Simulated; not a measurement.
Exchange energies: the exact (Fock) value of the Kohn-Sham orbitals and density-functional approximations, in hartree. Species: Am2+ [Rn] 5f7; Ca [Ar] 4s2; H 1s1. Method: non-relativistic Kohn-Sham, exchange-only LDA, spin-polarised, spherical densities, point nucleus; computed with a radial shooting solver on a logarithmic mesh with Libxc functionals. Every spin shell is full or empty, so the densities are truly spherical. Functionals are evaluated on that one density, not self-consistently.

| functional | Am2+ | Ca | H |
|---|---|---|---|
| exact | -454.374 | -35.0987 | -0.294561 |
| LDA | -438.41 | -32.523 | -0.25324 |
| PBE | -452.88 | -34.935 | -0.28972 |
| PW86 | -452.35 | -35.263 | -0.29504 |
| OPTX | -463.91 | -35.157 | -0.29374 |
| G96 | -456.56 | -35.149 | -0.29435 |
| TPSS | -452.26 | -35.164 | -0.29521 |
| Tao-Mo | -450.63 | -35.023 | -0.29548 |
| TASK | -446.67 | -34.021 | -0.29523 |
| MVS | -454.55 | -35.025 | -0.29530 |

Time and hardware: 3 timed runs behind this took 0.09 to 0.45 s of wall time each, on one thread (processor not recorded).
